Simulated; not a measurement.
Reactions of F$_{2}$Ge, SMILES `[F][Ge][F]`.

Calculated with an electronic-structure code (gas phase, PBE0-D4/def2-TZVP geometries, no zero-point term in ΔE). CBS: MP2 limit from def2 TZ/QZ plus the TZ coupled-cluster correction, frozen cores. This one scheme is used for every species. def2 core potentials past Kr. For Br, Ge, Nb, Zr outer-core shells are correlated without core-valence functions, which leaves a few kJ/mol of doubt a bond. Scalar relativity is left out up to krypton. One conformer a species, not always the lowest.

Task: Order these by ΔE at CCSD(T)/CBS, lowest first. (Best estimate.)
A. `[F][Ge][F]` + `[CH3][GeH]([CH3])[Cl]` → `[CH3][Ge][F]` + `[CH3][GeH]([F])[Cl]`
B. `[F][Ge][F]` + `CC(C)(C)[O][Ge][Cl]` → `CC(C)(C)[O][Ge][F]` + `[F][Ge][Cl]`
C. `[F][Ge][F]` + `C[SiH](C)C#N` → `[CH3][Ge][F]` + `C[SiH](F)C#N`
D. `[F][Ge][F]` + `CC(C)CF` → `C[CH](C)[Ge][F]` + `FCF`
E. `[F][Ge][F]` + `[OH][Zr]([OH])([OH])[Br]` → `[F][Ge][Br]` + `[OH][Zr]([OH])([OH])[F]`
F. `[F][Ge][F]` + `NCOC[SiH3]` → `[NH2][Ge][F]` + `FCOC[SiH3]`
G. `[F][Ge][F]` + `[NH]=[Nb]([NH2])([OH])[OH]` → `[NH2][Ge][F]` + `[NH]=[Nb]([OH])([OH])[F]`

Result: G (-36.3 kJ/mol), E (-12.2 kJ/mol), B (+2.8 kJ/mol), C (+13.3 kJ/mol), F (+49.8 kJ/mol), A (+72.1 kJ/mol), D (+184.6 kJ/mol).

Largest T1 diagnostic: 0.021, for `[NH]=[Nb]([OH])([OH])[F]`.

Wall-clock times of runs on species here: PBE0-D4/def2-TZVP vibrational analysis (18 runs), 3.8 s to 3.3 min each. They ran on 2 to 4 threads of various AMD EPYC, Arm Neoverse and Intel Xeon processors (where recorded), plus one NVIDIA H100 GPU for 2 of the runs. Some shared hosts and GPUs; development build.
